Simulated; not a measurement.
All-electron atom: Cr4+ in [Ar] 3d1 4s1 (not the ground configuration). Method: scalar-relativistic Kohn-Sham, OLYP, spin-polarised, spherical densities, finite nucleus; open shells are filled with parallel spins first; Fermi nuclear charge, rms radius 3.6452 fm; computed with a radial shooting solver on a logarithmic mesh with Libxc functionals.

Unscreened Slater integrals over Kohn-Sham orbitals (cm^-1). They are taken over the spin-up orbitals.

integral    value
F0(4s,4s)   91590
F0(4s,3d)  113630
G2(4s,3d)   12837
F0(4s,3p)  114820
G1(4s,3p)  9710.4
F0(4s,3s)  115390
G0(4s,3s)  7074.9
F0(3d,3d)  207320
F2(3d,3d)  100540
F4(3d,3d)   63547
F0(3d,3p)  213000
F2(3d,3p)  104010
G1(3d,3p)  127390
G3(3d,3p)   78909
F0(3d,3s)  216970
G2(3d,3s)   98466
F0(3p,3p)  220690
F2(3p,3p)  111660
F0(3p,3s)  224710
G1(3p,3s)  149790
F0(3s,3s)  229120

Derived for the open shells (J is the average intra-shell exchange parameter used in DFT+U). 3d: Racah B = F2/49 - 5 F4/441 = 1331 cm^-1, C = 35 F4/441 = 5043 cm^-1, C/B = 3.79, F4/F2 = 0.632, J = (F2 + F4)/14 = 11720 cm^-1.

The calculation behind this took 0.16 s (wall time) on one thread (processor not recorded).
